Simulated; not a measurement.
The numbers below are computed, except where a source is named.
Neutral moscovium, 115 electrons, occupied as [Rn] 5f14 6d10 7s2 7p3 (a chosen configuration; the ground configuration is not known). Level of theory: Dirac Kohn-Sham, LDA (Slater exchange, Perdew-Wang correlation), spin-unpolarised, spherical densities, point nucleus; open shells fill j = l - 1/2 first (a radial shooting solver on a logarithmic mesh with Libxc functionals).

Spin-orbit splittings of the eigenvalues, e(l+1/2) - e(l-1/2), with zeta = 2 splitting/(2l+1) and mean radii in bohr:

shell  occ.  splitting (eV)  zeta (eV)  <r> j=l-1/2  <r> j=l+1/2
2p        6           12740       8496      0.02919      0.04326
3p        6            3100       2067      0.09341       0.1185
3d       10           505.2      202.1       0.1008       0.1075
4p        6           891.7      594.4       0.2130       0.2586
4d       10           137.9      55.17       0.2496       0.2613
4f       14           40.95      11.70       0.2402       0.2457
5p        6           261.5      174.3       0.4344       0.5226
5d       10           35.82      14.33       0.5491       0.5744
5f       14           7.939      2.268       0.6507       0.6661
6p        6           58.33      38.89       0.9127        1.137
6d       10           4.912      1.965        1.426        1.534
7p        3           4.853      3.235        2.556        3.793

Time and hardware: the run behind this took 0.34 s on one thread (processor not recorded).
